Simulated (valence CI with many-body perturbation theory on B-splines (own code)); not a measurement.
The numbers below are computed, except where a source is named.
# Ra6+: what each term of the Hamiltonian does

Level of theory: relativistic CI+MBPT: four valence electrons over a frozen Dirac-Fock core [Xe] 4f14 5d10, a basis of 11 s, 11 p, 9 d, 7 f, 5 g, 2 h, 1 i functions for each j, with the one-electron correlation potential Σ1 (screened to all orders), the two-electron term Σ2, the three-electron term Σ3, Breit, model QED; selected single and double excitations, second order for the rest, scaled by the run's own slope (own B-spline code, finite nucleus).

Against measured spectra of neutral and singly charged lanthanides and actinides this method errs by a few hundred cm⁻¹ within a configuration and by up to about 5,000 between configurations. No measured spectrum was set against this ion. As an estimate, levels hold to about 250 cm⁻¹ or 0.2 % of their energy and the worst to 1 %, as in measured heavy ions of charge 2 to 7; those with d or f electrons hold less well. Core correlation moves these levels by up to 16000 cm⁻¹, and in measured spectra 5 to 20 % of such shifts remained as error; rates that hang on mixing are uncertain with them. The list stops below the first excitations out of the core.

Each rung adds one term. CI alone is the Dirac-Coulomb CI over the frozen core; QED comes last and gives the full result, which names the levels. Energies are above (6s^2 6p1/2^2) J=0 on the same rung, in cm⁻¹.

Levels are named by their leading jj configuration (3d3/2^4 stands for four electrons in 3d with j = 3/2), which in mixed levels can hold well under half, so a name can repeat and another be missing. Letters in brackets count levels of one name in rising energy.

```
                     Level  CI alone
    (6s^2 6p1/2 6p3/2) J=1     49709
    (6s^2 6p1/2 6p3/2) J=2     56132
        (6s^2 6p3/2^2) J=2    111415
        (6s^2 6p3/2^2) J=0    128386
    (6s 6p1/2^2 6p3/2) J=2    166678
    (5f5/2 6s^2 6p1/2) J=3    200372
    (6s 6p1/2^2 6p3/2) J=1    189657
    (5f7/2 6s^2 6p1/2) J=3    207118
    (5f5/2 6s^2 6p1/2) J=2    209844
    (5f7/2 6s^2 6p1/2) J=4    208969
(6s 6p1/2 6p3/2^2) J=2 [a]    210694
    (6s^2 6p1/2 6d3/2) J=2    216295
    (6s 6p1/2 6p3/2^2) J=3    222386
    (6s^2 6p1/2 6d3/2) J=1    240142
    (6s^2 6p1/2 6d5/2) J=2    241853
    (6s^2 6p1/2 6d5/2) J=3    241330
```

Problem. What do these energies become with core correlation, Breit and QED?

Solution. (6s^2 6p1/2 6p3/2) J=1 52460 (+2750); (6s^2 6p1/2 6p3/2) J=2 58704 (+2572); (6s^2 6p3/2^2) J=2 116612 (+5197); (6s^2 6p3/2^2) J=0 132699 (+4313); (6s 6p1/2^2 6p3/2) J=2 175138 (+8460); (5f5/2 6s^2 6p1/2) J=3 194738 (-5634); (6s 6p1/2^2 6p3/2) J=1 195321 (+5665); (5f7/2 6s^2 6p1/2) J=3 201872 (-5247); (5f5/2 6s^2 6p1/2) J=2 203816 (-6028); (5f7/2 6s^2 6p1/2) J=4 204034 (-4935); (6s 6p1/2 6p3/2^2) J=2 [a] 221870 (+11175); (6s^2 6p1/2 6d3/2) J=2 225576 (+9282); (6s 6p1/2 6p3/2^2) J=3 232658 (+10273); (6s^2 6p1/2 6d3/2) J=1 243286 (+3144); (6s^2 6p1/2 6d5/2) J=2 248350 (+6497); (6s^2 6p1/2 6d5/2) J=3 248613 (+7283).

Problem. How does the ionisation energy move along the ladder, and which term matters most?

Solution. CI alone 82.716, + Σ1 84.474, + Σ2 84.127, + Σ3 84.125, + Breit 84.009, + QED 84.014 eV. The largest step is Σ1, 1.758 eV. NIST lists 82 ± 2 eV (theoretical).

The run behind this needed 7 min on one thread of Intel Xeon at 2.3 GHz. The host was shared with other jobs.
